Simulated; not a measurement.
A geometry optimisation was started from the structure below. H8O2Si3 (intended: SMILES O[SiH2][SiH2][SiH2]O), positions of O1 and Si3 exchanged.

```xyz
13

O      0.0148    -0.7237     0.5892
Si    -1.5856     0.7201     0.0081
Si    -2.9384     0.5273     1.0461
Si     1.7648    -0.4521    -0.7701
O      2.3316     1.1639    -0.6577
H     -3.2783    -0.3814     0.8476
H     -1.0668     2.0907     0.1263
H     -1.9891     0.4671    -1.3832
H     -0.4947    -2.0976     0.4698
H      0.4270    -0.4656     1.9767
H      1.3501    -0.7289    -2.1532
H      2.8372    -1.3803    -0.3820
H      2.6274     1.2604     0.2824
```
Charge 0, spin multiplicity 1.

The numbers are results of PBE0/def2-TZVP, restricted, not measurements.

After 49 energy evaluations the energy has fallen by 390.4 kcal/mol and it ends as a complex of H4O2Si + H4Si2 (closest contact H6···H9 2.0 Å). Against the start: Newly counted as bonds: O1–Si4 (2.23 → 1.64 Å), O1–H9 (1.47 → 0.96 Å), Si2–H10 (3.05 → 1.64 Å), Si3–H10 (3.63 → 1.78 Å). The end point (C1): minimum of the loosely bound pieces.

Final geometry:
```xyz
13

O      0.8956    -1.8877     0.5790
Si    -2.0253     1.4638    -0.2648
Si    -2.5289     0.1544     1.4786
Si     1.7258    -1.0155    -0.5312
O      1.8464     0.5822    -0.1531
H     -1.8573    -0.9318     0.6301
H     -2.1373     2.9457    -0.1839
H     -1.2536     1.1162    -1.4884
H     -0.0384    -1.6853     0.6930
H     -1.0979     1.1127     1.0471
H      1.0469    -1.0105    -1.8481
H      3.0604    -1.6561    -0.5789
H      2.3636     0.8119     0.6206
```

Another start of this set ends 44.2 kcal/mol lower at this level (the intended structure, SMILES O[SiH2][SiH2][SiH2]O; C1). Distances between the pieces and their soft modes are only loosely converged. Bonds are judged by distance (1.2 times the sum of covalent radii, 1.32 for bridging hydrogen, 1.5 where pieces are held stiffly; atoms across a flat four-ring of two O, N, S or halogen bridges, and doubly bridged s-block atoms, are not joined).
